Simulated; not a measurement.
Input (B3LYP-D3(BJ)/def2-TZVP):

Input:
```yaml
crystal:
  periodic: [false, false, false]
  atoms:
    - {symbol: C, position_ang: [-1.12274064, -0.58125834, 0.29163919]}
    - {symbol: C, position_ang: [0.06698452, 0.37743872, 0.28631755]}
    - {symbol: O, position_ang: [-0.21607351, 1.58278178, -0.37537513]}
    - {symbol: C, position_ang: [1.25455585, -0.27191438, -0.43803170]}
    - {symbol: F, position_ang: [2.34936645, 0.51691817, -0.38780349]}
    - {symbol: F, position_ang: [0.98183328, -0.48268063, -1.74254130]}
    - {symbol: H, position_ang: [-0.86600975, -1.50564118, 0.80148051]}
    - {symbol: H, position_ang: [-1.41424482, -0.80631048, -0.73157184]}
    - {symbol: H, position_ang: [-1.96614177, -0.12405887, 0.80478720]}
    - {symbol: H, position_ang: [0.40200724, 0.57436427, 1.31969874]}
    - {symbol: H, position_ang: [-1.02012107, 1.96697959, -0.01010255]}
    - {symbol: H, position_ang: [1.52268083, -1.24245413, 0.01074374]}
basis:
  gaussian:
    orbitals: def2-TZVP
hamiltonian:
  xc: b3lyp
  dispersion: d3bj
relax: {f_tol: 0.002, max_steps: 150}
```

End of the output:

```
integrals: 0.14 GiB planned
1267 factors; their error is unknown
mean field: 1.32 GiB planned
mean field -10694.24123216 eV, -393.0061164649 hartree, gradient 1.8e-5 eV, S^2 0.000000; 0 other end points of the search recorded, 0 dependent functions left out
the calculation of the forces begins
reference -10694.24147746 eV, -393.0061254793 hartree; 25, 25 occupied and 197, 197 virtual orbitals, 1267 factors
relax step   7: F+E_penalty+E_count = -10694.59306322 eV  Δ(F+E_penalty+E_count) = -8.657e-6 eV  max|allowed force component| = 7.777e-3 eV/Å  Δτ_max = 0.0027 Å  (32 SCF iters, accepted)
these checks for a lower state are left out or cut short: starts, cluster_reference, orbital_swaps, neighbouring_geometries, increment
integrals: 0.14 GiB planned
1267 factors; their error is unknown
mean field: 1.32 GiB planned
mean field evaluation 64: about -10694.2408 eV, gradient 6.2e-1 eV
mean field -10694.24124509 eV, -393.0061169400 hartree, gradient 1.8e-5 eV, S^2 0.000000; 0 other end points of the search recorded, 0 dependent functions left out
the calculation of the forces begins
reference -10694.24149039 eV, -393.0061259544 hartree; 25, 25 occupied and 197, 197 virtual orbitals, 1267 factors
relax step   8: F+E_penalty+E_count = -10694.59307019 eV  Δ(F+E_penalty+E_count) = -6.967e-6 eV  max|allowed force component| = 4.563e-3 eV/Å  Δτ_max = 0.0032 Å  (32 SCF iters, accepted)
these checks for a lower state are left out or cut short: starts, cluster_reference, orbital_swaps, neighbouring_geometries, increment
integrals: 0.14 GiB planned
1267 factors; their error is unknown
mean field: 1.32 GiB planned
mean field -10694.24127039 eV, -393.0061178699 hartree, gradient 1.8e-5 eV, S^2 0.000000; 0 other end points of the search recorded, 0 dependent functions left out
the calculation of the forces begins
reference -10694.24151568 eV, -393.0061268841 hartree; 25, 25 occupied and 197, 197 virtual orbitals, 1267 factors
relax step   9: F+E_penalty+E_count = -10694.59307281 eV  Δ(F+E_penalty+E_count) = -2.620e-6 eV  max|allowed force component| = 1.716e-3 eV/Å  Δτ_max = 0.0024 Å  (32 SCF iters, accepted)
integrals: 0.14 GiB planned
1267 factors; their error is unknown
mean field: 1.32 GiB planned
mean field evaluation 96: about -10694.2413 eV, gradient 9.5e-3 eV
mean field -10694.24127039 eV, -393.0061178699 hartree, gradient 1.8e-5 eV, S^2 0.000000; 1 other end points of the search recorded, 0 dependent functions left out
the calculation of the forces begins
reference -10694.24151568 eV, -393.0061268841 hartree; 25, 25 occupied and 197, 197 virtual orbitals, 1267 factors
Total energy: -10694.59331810 eV, -393.0190553844 hartree
Atom 0 at    -1.125901    -0.579549     0.281790 Å, force    -0.000069     0.000373    -0.000436 eV/Å
Atom 1 at     0.069071     0.364022     0.274145 Å, force     0.000909    -0.001716     0.000070 eV/Å
Atom 2 at    -0.208866     1.585091    -0.386556 Å, force     0.000044     0.000635    -0.000366 eV/Å
Atom 3 at     1.258447    -0.270523    -0.427405 Å, force    -0.000331     0.000557     0.000416 eV/Å
Atom 4 at     2.337907     0.561165    -0.397399 Å, force    -0.000231    -0.000142    -0.000000 eV/Å
Atom 5 at     0.978567    -0.530784    -1.737914 Å, force     0.000022    -0.000029    -0.000677 eV/Å
Atom 6 at    -0.881821    -1.524335     0.772263 Å, force     0.000216    -0.000033    -0.000047 eV/Å
Atom 7 at    -1.450704    -0.784615    -0.737986 Å, force     0.000083    -0.000412     0.000203 eV/Å
Atom 8 at    -1.955491    -0.128769     0.829835 Å, force    -0.000236     0.000102     0.000221 eV/Å
Atom 9 at     0.401121     0.550743     1.305188 Å, force    -0.000070     0.000059     0.000076 eV/Å
Atom 10 at    -0.996498     1.974799     0.006170 Å, force    -0.000139     0.000435     0.000154 eV/Å
Atom 11 at     1.546265    -1.213080     0.047109 Å, force    -0.000198     0.000172     0.000384 eV/Å
Dipole moment:    -0.483554    -0.232150     0.573889 e Å
```
